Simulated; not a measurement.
Results of a calculation; reference values are marked as such.
Exchange energies: the exact (Fock) value of the Kohn-Sham orbitals and density-functional approximations, as 100 (|E| - |E exact|)/|E exact|, negative where the magnitude is too small. Species: Si4+ [Ne]; Sb [Kr] 4d10 5s2 5p3; Ge4+ [Ar] 3d10. Level of theory: non-relativistic Kohn-Sham, r2SCAN, spin-polarised, spherical densities, point nucleus; meta-GGA in the generalised Kohn-Sham scheme (a radial shooting solver on a logarithmic mesh with Libxc functionals). Every spin shell is full or empty, so the densities are truly spherical. Functionals are evaluated on that one density, not self-consistently.

| functional | Si4+ | Sb | Ge4+ |
|---|---|---|---|
| exact (hartree) | -19.1952 | -163.795 | -76.3985 |
| LDA | -8.61 | -4.84 | -5.82 |
| B88 | -0.11 | 0.00 | +0.11 |
| revPBE | -0.21 | -0.31 | -0.16 |
| OPTX | -0.04 | +1.23 | +0.87 |
| B86b | -0.08 | -0.03 | +0.11 |
| APBE | +0.44 | +0.28 | +0.49 |
| TPSS | +0.19 | -0.31 | +0.01 |
| SCAN | +0.31 | +0.16 | +0.26 |
| TASK | -2.47 | -2.24 | -2.43 |

Time and hardware: 3 timed runs behind this needed 0.15 to 0.3 s of wall time each, on one thread (processor not recorded).
